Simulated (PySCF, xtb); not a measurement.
C₅H₅F, SMILES C=C=C/C=C/F. The values are those of a single conformer.

Harmonic wavenumbers (cm⁻¹) from GFN2-xTB run with xtb at its own minimum, in rising order: 100, 108, 255, 279, 301, 421, 553, 665, 731, 857, 857, 956, 974, 980, 1103, 1168, 1231, 1267, 1324, 1434, 1677, 2065, 3038, 3067, 3071, 3085, 3097.

Task: What does PBE-D3(BJ)/def2-SVP in PySCF 2.14.0 give at its own minimum? (Estimate from the structure and the level; the computed values follow.)

Result: 69, 110, 261, 296, 299, 448, 583, 697, 819, 823, 868, 914, 927, 948, 1106, 1180, 1238, 1282, 1313, 1422, 1676, 1999, 3036, 3069, 3115, 3115, 3124. Paired by order, the mean absolute difference is 23 cm⁻¹ and the zero-point energies are 49.6 and 49.7 kcal/mol.
